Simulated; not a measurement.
Neutral ruthenium, configuration [Kr] 4d7 5s1.

All-electron calculation, Dirac Kohn-Sham, PBE, spin-unpolarised, spherical densities, point nucleus; open shells fill j = l - 1/2 first. Program: a radial shooting solver on a logarithmic mesh with Libxc functionals.

Energy parts (eV):
part                       energy
total                 -123309.870
kinetic                128321.225
electron-nucleus      -298311.826
Hartree                 50317.617
exchange-correlation    -3636.886

Orbitals (lengths in bohr, moments of r in powers of bohr; r(max) is where P^2 peaks; r(90%) holds 90 % of the orbital's charge):
orbital  occ.  eigenvalue (eV)      <r>   r(max)  r(90%)
1s1/2       2        -21926.02  0.03343  0.02171  0.0599
2s1/2       2        -3151.685   0.1453   0.1230   0.225
2p1/2       2        -2912.104   0.1236  0.09548   0.202
2p3/2       4        -2781.180   0.1284  0.09947   0.209
3s1/2       2        -554.9596   0.4024   0.3618   0.594
3p1/2       2        -462.0300   0.3956   0.3486   0.598
3p3/2       4        -439.8165   0.4063   0.3581   0.613
3d3/2       4        -275.3832   0.3821   0.2995   0.608
3d5/2       6        -271.0557   0.3856   0.3023   0.613
4s1/2       2         -76.2545    1.019   0.9148    1.48
4p1/2       2         -48.6431    1.108   0.9665    1.64
4p3/2       4         -45.2663    1.139   0.9913    1.69
4d3/2       4          -5.3525    1.688    1.207    2.78
4d5/2       3          -5.0318    1.717    1.220    2.84
5s1/2       1          -4.2299    3.393    2.738    5.17

The highest occupied level is 5s1/2 at -4.230 eV. Summed over all electrons, <r^2> = 53.38 bohr^2, which gives a Langevin (diamagnetic) susceptibility term of -42.3 x 10^-6 cm^3/mol. For comparison, the ionisation energy in NIST's Atomic Spectra Database is 7.361 eV (measured). In exact Kohn-Sham theory the highest level is minus the ionisation energy, but local and semilocal functionals leave it too shallow, through self-interaction and a potential that decays too fast; potentials with the right tail come closer.

Beside tabulated values, note that spin-unpolarised runs miss the spin-polarisation part of the exchange energy of open shells.

Run time: the run behind this took 0.2 s of wall time on one thread of Intel Xeon Platinum 8259CL. The host was shared, so the time is rough.
